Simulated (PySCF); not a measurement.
Ga(F)3(NH3) (F3GaH3N), SMILES N.[F][Ga]([F])[F] (of its parts, which are bonded in the computed structure), neutral, multiplicity 1. Atoms are numbered in the order given.

```xyz
8

Ga     0.0000     0.0000     0.1972
F      1.4974     0.8645     0.5004
F      0.0000    -1.7291     0.5004
F     -1.4974     0.8645     0.5004
N      0.0000     0.0000    -1.8557
H     -0.8302     0.4793    -2.2119
H      0.0000    -0.9586    -2.2119
H      0.8302     0.4793    -2.2119
```
Charge 0, spin multiplicity 1.

The structure is a stationary point at r2SCAN-D4/def2-SVP. The structure was generated by enumeration; whether it is a known compound was not checked.

Two levels are set side by side: PBE/pcSseg-1 (PySCF) and PBE0/pcSseg-1 (PySCF). GIAO shifts against CFCl3 (¹⁹F), NH3 (¹⁵N), TMS (¹H) at the same level; non-relativistic, no solvent, atoms listed together averaged. Differences are taken from unrounded values.

| quantity | PBE0 |
|---|---|
| δ(¹⁹F) of F2, F3, F4 (ppm) | -216.4 |
| δ(¹⁵N) of N5 (ppm) | 32.8 |
| δ(¹H) of H6, H7, H8 (ppm) | 2.49 |

Q: What does PBE give, and how far is it from PBE0? (Estimate from the structure and the level; the computed values follow.)

A: 
```json
[
 {"quantity": "δ(¹⁹F) of F2, F3, F4 (ppm)", "PBE": "-224.1", "PBE minus PBE0": "-7.8"},
 {"quantity": "δ(¹⁵N) of N5 (ppm)", "PBE": "38.9", "PBE minus PBE0": "6.1"},
 {"quantity": "δ(¹H) of H6, H7, H8 (ppm)", "PBE": "2.27", "PBE minus PBE0": "-0.22"}
]
```

Rough cost on one machine, each run with all the roots and properties that it gave: PBE0 against PBE within a factor of 2.
